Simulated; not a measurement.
The protactinium ion Pa2+, configuration [Xe] 4f14 5d10 5f2 6s1 6p6 6d1 6f1 (not the ground configuration).

All-electron calculation, Dirac Kohn-Sham, HCTH/407, spin-unpolarised, spherical densities, finite nucleus; open shells fill j = l - 1/2 first; Fermi nuclear charge, rms radius 5.6995 fm. Program: a radial shooting solver on a logarithmic mesh with Libxc functionals.

Energy parts (hartree):
| part | energy |
|---|---|
| total | -27297.8677 |
| kinetic | 33185.0820 |
| electron-nucleus | -70150.8205 |
| Hartree | 10150.6338 |
| exchange-correlation | -482.7630 |

Orbitals (lengths in bohr, moments of r in powers of bohr; r(max) is where P^2 peaks; r(90%) holds 90 % of the orbital's charge):
orbital  occ.  eigenvalue (hartree)    r(max)      <r^2>       <r^4>  r(90%)  small-component weight
1s1/2       2             -4138.895  0.008294  0.0002705   2.083e-07  0.0257                1.24e-01
2s1/2       2             -771.0365   0.04940   0.003989  0.00002839  0.0909                2.92e-02
2p1/2       2             -744.1799   0.03532   0.002751  0.00001625  0.0788                2.93e-02
2p3/2       4             -610.9915   0.04412   0.003916  0.00003014  0.0921                2.49e-02
3s1/2       2             -194.5990    0.1393    0.02579    0.001010   0.221                1.00e-02
3p1/2       2             -182.2010    0.1289    0.02316   0.0008562   0.213                9.97e-03
3p3/2       4             -151.5884    0.1465    0.02930    0.001344   0.238                8.67e-03
3d3/2       4             -131.5652    0.1127    0.02200   0.0008522   0.213                8.57e-03
3d5/2       6             -125.3048    0.1173    0.02364   0.0009703   0.220                8.24e-03
4s1/2       2             -49.83458    0.3102     0.1199     0.02062   0.467                3.62e-03
4p1/2       2             -44.23013    0.3061     0.1196     0.02101   0.470                3.52e-03
4p3/2       4             -36.27998    0.3402     0.1474     0.03173   0.521                3.02e-03
4d3/2       4             -27.24186    0.3281     0.1472     0.03351   0.530                2.81e-03
4d5/2       6             -25.77163    0.3380     0.1561     0.03760   0.545                2.69e-03
4f5/2       6             -13.88327    0.2881     0.1510     0.04101   0.557                2.35e-03
4f7/2       8             -13.50332    0.2924     0.1555     0.04339   0.565                2.30e-03
5s1/2       2             -11.59170    0.6470     0.5201      0.3796   0.963                1.15e-03
5p1/2       2              -9.42674    0.6663     0.5664      0.4584    1.01                1.06e-03
5p3/2       4              -7.56887    0.7380     0.6985      0.6979    1.12                8.87e-04
5d3/2       4              -4.37880    0.8003     0.8930       1.205    1.29                6.99e-04
5d5/2       6              -4.10279    0.8240     0.9502       1.366    1.33                6.62e-04
5f5/2       2              -0.84301     1.078      2.394       11.24    2.24                2.98e-04
5f7/2       0              -0.81272     1.098      2.502       12.33    2.29                2.87e-04
6s1/2       1              -2.41182     1.377      2.475       8.678    2.11                2.86e-04
6p1/2       2              -1.77463     1.500      3.046       13.44    2.35                2.33e-04
6p3/2       4              -1.44913     1.680      3.840       21.39    2.64                1.86e-04
6d3/2       1              -0.69648     2.153      7.180       80.49    3.71                1.01e-04
6d5/2       0              -0.66587     2.224      7.695       92.37    3.84                9.50e-05
6f5/2       1              -0.22864     5.143      38.90        2280    8.70                2.01e-05
6f7/2       0              -0.22722     5.195      39.59        2354    8.76                2.00e-05

The highest occupied level is 6f5/2 at -6.222 eV. The configuration is held as typed, so some empty levels lie below it. Summed over all electrons, <r^2> = 94.25 bohr^2, which gives a Langevin (diamagnetic) susceptibility term of -74.6 x 10^-6 cm^3/mol. The density falls to 0.001 e/bohr^3 at r = 4.52 bohr.

Run time: the run behind this took 0.25 s (wall time) on one thread (processor not recorded).
